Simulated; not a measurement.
A structure relaxed at PBE0-D4/def2-TZVP, charge 0, multiplicity 1:

Cartesian coordinates in Å:
```
C -1.086 -1.202 -0.766
C 0.354 -1.291 -0.265
Al 1.124 0.335 0.516
C 0.123 2.008 0.659
H -1.777 -0.930 0.037
H -1.197 -0.443 -1.545
H -1.440 -2.149 -1.187
H 0.449 -2.091 0.483
H 1.021 -1.611 -1.078
H 2.626 0.285 1.054
H -0.897 1.938 0.275
H 0.632 2.811 0.114
H 0.068 2.340 1.702
```

(1) Give its formula and SMILES.

(2) Point group (tolerance 0.08 Å, 0.16 Å for H)?

(3) Summarise the bond lengths by kind.

Results:

(1) C3H9Al, `C[CH2][AlH][CH3]`.

(2) Cs.

(3) 1 × C–C 1.528 Å; 8 × C–H 1.093 to 1.099 Å; 2 × Al–C 1.955 to 1.962 Å; 1 × Al–H 1.596 Å.

Results of the Gaussian-basis code of the program.

Wall time of a run on this molecule: PBE0-D4/def2-TZVP vibrational analysis, 2 min. It ran on 4 threads of Intel Xeon at 2.8 GHz. Shared host; development build.
